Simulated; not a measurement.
`BN=CO`. The species carries charge 0 and has multiplicity 1.

```csv
atom,x (Å),y (Å),z (Å)
B1,-0.628,-1.337,0.460
N2,-0.122,-0.092,0.243
C3,0.328,1.049,0.083
O4,0.902,1.509,-1.042
H5,-1.779,-1.554,0.203
H6,0.089,-2.194,0.895
H7,0.309,1.823,0.850
H8,0.900,0.796,-1.693
```

Problem. What are the harmonic wavenumbers in cm⁻¹ at PBE0-D4/def2-TZVP (finite differences of forces, unscaled)? (Best estimate.)

Solution. The program gave: 123, 225, 483, 598, 607, 925, 977, 987, 994, 1167, 1274, 1315, 1456, 1969, 2559, 2635, 3148, 3798.

Problem. Is this a minimum?

Solution. Yes, all 18 modes are real.

Problem. Give the ideal-gas thermochemistry at 298.15 K and 1 bar (rigid rotor, harmonic oscillator; point group Cs, symmetry number 1).

Solution. Zero-point energy 151.0 kJ/mol; H(298) − E = 166.1 kJ/mol; entropy 287.1 J/(mol·K), of which translation 159.2, rotation 98.1, vibration 29.7; G(298) − E = 80.5 kJ/mol.

Problem. Rotational constants (cm⁻¹)?

Solution. 1.424, 0.1542, 0.1444.

Wall-clock times of runs on this molecule (8 atoms): PBE0-D4/def2-TZVP relaxation, 36 s; PBE0-D4/def2-TZVP vibrational analysis, 2 min. They ran on 2 threads of Arm Neoverse N1. The hosts were shared, and the program was a development build.
